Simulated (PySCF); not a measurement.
Isomers of C5H9NO.

All values: PBE0/def2-SVPD (PySCF) at GFN2-xTB geometries, gas phase, one conformer each. Core orbitals are frozen in the response; Δα² is half the sum of the squared differences of the principal polarisabilities.

(1) Rank by HOMO–LUMO gap, lowest first.
A. `[CH3:1][NH:2][C:3](=[O:4])[CH:5]1[CH2:6][CH2:7]1` with C1–N2–C3–O4 0°, N2–C3–C5–C6 -146°
B. `[CH3:1][C:2](=[O:3])[N:4]=[C:5]([CH3:6])[CH3:7]` with C1–C2–N4–C5 110°
C. `[H]/[N:5]=[C:4]1\[CH2:3][C@@H:2]([CH3:1])[C@H:6]1[OH:7]` with C4–C6–O7–H -22°, C1–C2–C3–C4 -99°, C2–C3–C4–N5 151°, C3–C4–C6–O7 140°, C1–C2–C6–C4 99°
D. `[CH2:1]=[CH:2][C:3](=[O:4])[N:5]([CH3:6])[CH3:7]` with C1–C2–C3–O4 28°, C2–C3–N5–C6 4°
E. `[OH:1][CH2:2][C@@H:3]1[CH2:4][CH:5]=[N:6][CH2:7]1` with H–O1–C2–C3 -59°, O1–C2–C3–C4 -59°, C2–C3–C4–C5 -108°, C3–C4–C5–N6 -8°, C5–N6–C7–C3 7°, C2–C3–C7–N6 107°
F. `[CH3:1][O:2][CH2:3][CH2:4][CH2:5][C:6]#[N:7]` with C1–O2–C3–C4 178°, O2–C3–C4–C5 -63°, C3–C4–C5–C6 -66°

(2) Rank by mean static polarisability, lowest first.
A. `[OH:1][CH2:2][C@@H:3]1[CH2:4][CH:5]=[N:6][CH2:7]1` with H–O1–C2–C3 -59°, O1–C2–C3–C4 -59°, C2–C3–C4–C5 -108°, C3–C4–C5–N6 -8°, C5–N6–C7–C3 7°, C2–C3–C7–N6 107°
B. `[CH2:1]=[C:2]([CH2:3][CH3:4])[C:5]([NH2:6])=[O:7]` with C1–C2–C3–C4 96°, C1–C2–C5–N6 40°, C2–C5–N6–H 3° and 180°
C. `[CH2:1]=[CH:2][C:3](=[O:4])[N:5]([CH3:6])[CH3:7]` with C1–C2–C3–O4 28°, C2–C3–N5–C6 4°
D. `[CH3:1][C:2](=[O:3])[N:4]1[CH2:5][C@@H:6]1[CH3:7]` with C1–C2–N4–C5 -145°

(3) Rank by HOMO energy, highest first.
A. `[CH3:1][O:2][CH2:3][CH2:4][CH2:5][C:6]#[N:7]` with C1–O2–C3–C4 178°, O2–C3–C4–C5 -63°, C3–C4–C5–C6 -66°
B. `[CH3:1][NH:2][C:3](=[O:4])[CH:5]1[CH2:6][CH2:7]1` with C1–N2–C3–O4 0°, N2–C3–C5–C6 -146°
C. `[CH3:1][C:2](=[O:3])[N:4]1[CH2:5][C@@H:6]1[CH3:7]` with C1–C2–N4–C5 -145°
D. `[CH3:1][C:2](=[O:3])[N:4]=[C:5]([CH3:6])[CH3:7]` with C1–C2–N4–C5 110°

## Answers

(1) D (6.02 eV), B (6.48 eV), C (6.91 eV), E (7.40 eV), A (7.88 eV), F (8.24 eV).

(2) A (9.99 Å³), D (10.48 Å³), B (10.72 Å³), C (11.02 Å³).

(3) D (-7.08 eV), C (-7.23 eV), B (-7.35 eV), A (-7.80 eV).

All values together:

```
                    SMILES  μ (D)  HOMO (eV)  LUMO (eV)  α (Å³)  Δα (Å³)
           OC[C@@H]1CC=NC1   2.32      -7.35       0.05    9.99     2.37
             C=C(CC)C(N)=O   3.49      -7.42      -0.87   10.72     3.88
[H]/N=C1\C[C@@H](C)[C@H]1O   3.05      -7.42      -0.50   10.28     2.32
             CC(=O)N=C(C)C   4.31      -7.08      -0.60   10.88     4.62
         CC(=O)N1C[C@@H]1C   4.18      -7.23       0.16   10.48     3.80
              C=NC1(OC)CC1   1.14      -7.16      -0.36   10.63     3.67
             C=CC(=O)N(C)C   3.77      -6.98      -0.95   11.02     5.85
              CNC(=O)C1CC1   3.65      -7.35       0.53   10.42     4.28
                  COCCCC#N   3.60      -7.80       0.44   10.15     2.09
```

Conformers: `[OH:1][CH2:2][C@@H:3]1[CH2:4][CH:5]=[N:6][CH2:7]1` with H–O1–C2–C3 -59°, O1–C2–C3–C4 -59°, C2–C3–C4–C5 -108°, C3–C4–C5–N6 -8°, C5–N6–C7–C3 7°, C2–C3–C7–N6 107°; `[CH2:1]=[C:2]([CH2:3][CH3:4])[C:5]([NH2:6])=[O:7]` with C1–C2–C3–C4 96°, C1–C2–C5–N6 40°, C2–C5–N6–H 3° and 180°; `[H]/[N:5]=[C:4]1\[CH2:3][C@@H:2]([CH3:1])[C@H:6]1[OH:7]` with C4–C6–O7–H -22°, C1–C2–C3–C4 -99°, C2–C3–C4–N5 151°, C3–C4–C6–O7 140°, C1–C2–C6–C4 99°; `[CH3:1][C:2](=[O:3])[N:4]=[C:5]([CH3:6])[CH3:7]` with C1–C2–N4–C5 110°; `[CH3:1][C:2](=[O:3])[N:4]1[CH2:5][C@@H:6]1[CH3:7]` with C1–C2–N4–C5 -145°; `[CH2:1]=[N:2][C:3]1([O:4][CH3:5])[CH2:6][CH2:7]1` with C1–N2–C3–O4 10°, N2–C3–O4–C5 80°; `[CH2:1]=[CH:2][C:3](=[O:4])[N:5]([CH3:6])[CH3:7]` with C1–C2–C3–O4 28°, C2–C3–N5–C6 4°; `[CH3:1][NH:2][C:3](=[O:4])[CH:5]1[CH2:6][CH2:7]1` with C1–N2–C3–O4 0°, N2–C3–C5–C6 -146°; `[CH3:1][O:2][CH2:3][CH2:4][CH2:5][C:6]#[N:7]` with C1–O2–C3–C4 178°, O2–C3–C4–C5 -63°, C3–C4–C5–C6 -66°.

Timing: 9 timed runs behind this (TDDFT PBE0/def2-SVPD; inputs of 16 atoms) took 23 s to 1.7 min of wall time each (median 37 s), on one thread of various Arm Neoverse and Intel Xeon processors (where recorded). Some hosts were shared, so the times are rough.
